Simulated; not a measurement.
```yaml
crystal:
  periodic: [false, false, false]
  atoms:
    - {symbol: Mn, position_ang: [-0.207079, -0.001741, -0.201615]}
    - {symbol: C, position_ang: [-1.513568, -1.087979, 1.142938]}
    - {symbol: N, position_ang: [-1.957494, -1.130210, 2.240586]}
    - {symbol: C, position_ang: [1.112106, 1.083417, -1.533706]}
    - {symbol: N, position_ang: [2.200720, 1.128687, -1.998900]}
    - {symbol: N, position_ang: [-1.829461, 1.667791, -0.282950]}
    - {symbol: C, position_ang: [-1.887824, 2.313478, 1.037642]}
    - {symbol: C, position_ang: [-0.475586, 2.563741, 1.569136]}
    - {symbol: N, position_ang: [0.256710, 1.294648, 1.682846]}
    - {symbol: H, position_ang: [-1.511732, 2.323957, -1.009818]}
    - {symbol: H, position_ang: [-2.755505, 1.316742, -0.557005]}
    - {symbol: H, position_ang: [-2.451646, 3.274263, 1.034296]}
    - {symbol: H, position_ang: [-2.414075, 1.614988, 1.722050]}
    - {symbol: H, position_ang: [0.081185, 3.213462, 0.859781]}
    - {symbol: H, position_ang: [-0.548157, 3.118609, 2.532853]}
    - {symbol: H, position_ang: [-0.145107, 0.704538, 2.427900]}
    - {symbol: H, position_ang: [1.248539, 1.460447, 1.891634]}
    - {symbol: N, position_ang: [1.691802, -1.287233, 0.233565]}
    - {symbol: C, position_ang: [1.570174, -2.559456, -0.492046]}
    - {symbol: C, position_ang: [1.015651, -2.316157, -1.896631]}
    - {symbol: N, position_ang: [-0.305825, -1.674250, -1.819859]}
    - {symbol: H, position_ang: [2.429085, -0.696850, -0.181859]}
    - {symbol: H, position_ang: [1.916343, -1.448725, 1.222669]}
    - {symbol: H, position_ang: [2.534220, -3.111851, -0.577716]}
    - {symbol: H, position_ang: [0.871629, -3.208981, 0.078426]}
    - {symbol: H, position_ang: [1.689462, -1.617572, -2.436266]}
    - {symbol: H, position_ang: [1.006424, -3.279069, -2.456758]}
    - {symbol: H, position_ang: [-1.025627, -2.331430, -1.488480]}
    - {symbol: H, position_ang: [-0.595384, -1.327254, -2.742722]}
basis:
  gaussian: {orbitals: def2-mTZVPP}
magnetization: {spin_polarized: false, initial_magnetization: 5}
hamiltonian: {xc: {name: wB97X}}
scf: {omitted_lower_state_checks: [starts]}
output: {forces: true}
```

```sh
$ dft run in.yaml --threads 2 --pin off --events-out ev --progress --plain --max-ram 22528MiB --backend cuda --devices 0, --max-vram 18GiB
```

Shortened log:

```
Functional definition: wB97X
3466 factors; integrals over basis functions are off by at most 1.2e-3 eV
789 factors; integrals over basis functions are off by at most 8.7e-6 eV
mean field evaluation 1: about -46731.3922 eV, gradient 8.3e1 eV
mean field evaluation 2: about -46731.8196 eV, gradient 8.3e1 eV
mean field evaluation 4: about -46746.0331 eV, gradient 2.3e1 eV
mean field evaluation 8: about -46747.0884 eV, gradient 9.0e-1 eV
mean field evaluation 16: about -46747.0989 eV, gradient 2.4e-3 eV
mean field -46747.09893495 eV, -1717.9241995377 hartree, gradient 3.0e-5 eV, S^2 8.750000; 0 other end points of the search recorded, 0 dependent functions left out
reference -46747.09889135 eV, -1717.9241979355 hartree; 62, 57 occupied and 309, 314 virtual orbitals, 3466 factors
Total energy: -46747.09889135 eV, -1717.9241979355 hartree
Atom 0 at    -0.207079    -0.001741    -0.201615 Å, force     0.005760     0.001971     0.001233 eV/Å
Atom 1 at    -1.513568    -1.087979     1.142938 Å, force    -1.284091    -0.306316     2.857227 eV/Å
Atom 2 at    -1.957494    -1.130210     2.240586 Å, force     0.941334     0.014000    -2.483100 eV/Å
Atom 3 at     1.112106     1.083417    -1.533706 Å, force     2.831401     0.321208    -1.344822 eV/Å
Atom 4 at     2.200720     1.128687    -1.998900 Å, force    -2.457963    -0.020660     0.986971 eV/Å
Atom 5 at    -1.829461     1.667791    -0.282950 Å, force    -0.415629     0.272456    -0.572520 eV/Å
Atom 6 at    -1.887824     2.313478     1.037642 Å, force    -0.316879     0.094839     0.411874 eV/Å
Atom 7 at    -0.475586     2.563741     1.569136 Å, force     0.073347     0.532635     0.027082 eV/Å
Atom 8 at     0.256710     1.294648     1.682846 Å, force     0.287764    -0.089940     0.597153 eV/Å
Atom 9 at    -1.511732     2.323957    -1.009818 Å, force    -0.230390    -0.354398     0.470390 eV/Å
Atom 10 at    -2.755505     1.316742    -0.557005 Å, force     0.548603     0.269038     0.199695 eV/Å
Atom 11 at    -2.451646     3.274263     1.034296 Å, force     0.299150    -0.501544    -0.074596 eV/Å
Atom 12 at    -2.414075     1.614988     1.722050 Å, force     0.250091     0.329916    -0.338596 eV/Å
Atom 13 at     0.081185     3.213462     0.859781 Å, force    -0.258537    -0.335869     0.321150 eV/Å
Atom 14 at    -0.548157     3.118609     2.532853 Å, force     0.050837    -0.346739    -0.472166 eV/Å
Atom 15 at    -0.145107     0.704538     2.427900 Å, force     0.249514     0.402340    -0.400894 eV/Å
Atom 16 at     1.248539     1.460447     1.891634 Å, force    -0.631208    -0.059126    -0.101495 eV/Å
Atom 17 at     1.691802    -1.287233     0.233565 Å, force     0.598340     0.087384     0.283927 eV/Å
Atom 18 at     1.570174    -2.559456    -0.492046 Å, force     0.030479    -0.532145     0.075317 eV/Å
Atom 19 at     1.015651    -2.316157    -1.896631 Å, force     0.408224    -0.094002    -0.323109 eV/Å
Atom 20 at    -0.305825    -1.674250    -1.819859 Å, force    -0.582576    -0.279816    -0.401598 eV/Å
Atom 21 at     2.429085    -0.696850    -0.181859 Å, force    -0.400169    -0.399121     0.255866 eV/Å
Atom 22 at     1.916343    -1.448725     1.222669 Å, force    -0.109781     0.054570    -0.629619 eV/Å
Atom 23 at     2.534220    -3.111851    -0.577716 Å, force    -0.472063     0.345221     0.056707 eV/Å
Atom 24 at     0.871629    -3.208981     0.078426 Å, force     0.315796     0.334925    -0.265003 eV/Å
Atom 25 at     1.689462    -1.617572    -2.436266 Å, force    -0.333890    -0.329902     0.257287 eV/Å
Atom 26 at     1.006424    -3.279069    -2.456758 Å, force    -0.072044     0.502484     0.298699 eV/Å
Atom 27 at    -1.025627    -2.331430    -1.488480 Å, force     0.465277     0.351321    -0.241471 eV/Å
Atom 28 at    -0.595384    -1.327254    -2.742722 Å, force     0.209301    -0.264728     0.548407 eV/Å
Dipole moment:    -0.096160     0.000784    -0.094693 e Å
Checks for a lower state left out: starts
```

It took 15 s on 2 threads of AMD EPYC 7R13 on a shared host and a share (18 GiB) of an NVIDIA H100 80GB HBM3, peak host memory 1.4 GiB.

With spin_polarized false and unpaired electrons the run is restricted open-shell.
